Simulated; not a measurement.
Calculated with an electronic-structure code (gas phase, PBE0-D4/def2-TZVP geometries, no zero-point term in ΔE). CCSD(T)/CBS adds triple-zeta CCSD(T) − MP2 to the extrapolated MP2 energy (def2 sets, frozen cores). DFT in def2-TZVPP. One conformer a species, not always the lowest.

Reaction (ligand exchange at the Si–N bond): `OC(F)=C=N[SiH3]` + `OC(O)[SiH3]` → `OC([SiH3])O[SiH3]` + `N=C=C(O)F`

```json
{"level": "PBE-D4", "ΔE (kcal/mol)": "-7.2", "difference from CCSD(T)/CBS": "1.2"}
{"level": "r2SCAN-D4", "ΔE (kcal/mol)": "-8.3", "difference from CCSD(T)/CBS": "0.1"}
{"level": "ωB97M-V", "ΔE (kcal/mol)": "-8.5", "difference from CCSD(T)/CBS": "-0.1"}
{"level": "B2PLYP", "ΔE (kcal/mol)": "-7.8", "difference from CCSD(T)/CBS": "0.6"}
{"level": "PBE", "ΔE (kcal/mol)": "-6.7", "difference from CCSD(T)/CBS": "1.7"}
{"level": "r2SCAN", "ΔE (kcal/mol)": "-8.1", "difference from CCSD(T)/CBS": "0.3"}
{"level": "PBE0", "ΔE (kcal/mol)": "-6.9", "difference from CCSD(T)/CBS": "1.5"}
{"level": "HF/def2-TZVPP", "ΔE (kcal/mol)": "-8.4", "difference from CCSD(T)/CBS": "0.0"}
{"level": "SCS-MP2/def2-TZVPP", "ΔE (kcal/mol)": "-8.2", "difference from CCSD(T)/CBS": "0.2"}
{"level": "CCSD/def2-TZVPP", "ΔE (kcal/mol)": "-8.8", "difference from CCSD(T)/CBS": "-0.4"}
{"level": "CCSD(T)/def2-TZVPP", "ΔE (kcal/mol)": "-8.8", "difference from CCSD(T)/CBS": "-0.4"}
{"level": "HF/def2-QZVPP", "ΔE (kcal/mol)": "-8.4", "difference from CCSD(T)/CBS": "0.0"}
{"level": "MP2/def2-QZVPP", "ΔE (kcal/mol)": "-7.6", "difference from CCSD(T)/CBS": "0.8"}
{"level": "HF/CBS(def2)", "ΔE (kcal/mol)": "-8.4", "difference from CCSD(T)/CBS": "0.0"}
{"level": "MP2/CBS(def2)", "ΔE (kcal/mol)": "-7.4", "difference from CCSD(T)/CBS": "1.0"}
{"level": "CCSD/CBS(def2)", "ΔE (kcal/mol)": "-8.4", "difference from CCSD(T)/CBS": "0.0"}
{"level": "CCSD(T)/CBS", "ΔE (kcal/mol)": "-8.4", "difference from CCSD(T)/CBS": "0"}
```

Largest T1 diagnostic among the species: 0.014.

The D4 term adds −0.9 kcal/mol with B3LYP and −0.5 kcal/mol with PBE0; it sums over pairs of atoms, weighted by their polarisabilities, and B3LYP, whose exchange is more repulsive, gets the larger term.

B3LYP here is the variant with VWN-RPA as its local correlation; programs differ in this.

CCSD(T)/CBS has its own doubt, a few kJ/mol and more with outer-core shells, so smaller differences from it don't rank the levels.

Wall-clock times of runs on species here (7 to 13 atoms): PBE-D4/def2-TZVPP single point (4 runs), 2 to 3.4 s each on 2 to 4 threads; r2SCAN-D4/def2-TZVPP single point (4 runs), 3.9 to 7 s each on 2 to 4 threads; B97M-V/def2-TZVPP single point (2 runs), 7 to 13 s each on 2 threads; MP2/def2-QZVPP single point (4 runs), 17 to 36 s each on 2 to 4 threads; PBE0-D4/def2-TZVP relaxation (4 runs), 28 to 61 s each on 2 to 4 threads; CCSD(T)/def2-TZVPP single point (4 runs), 75 s to 5.6 min each on 2 to 4 threads. They ran on Arm Neoverse V1 or Arm Neoverse V2. The hosts were shared with other jobs. The program was a development build.
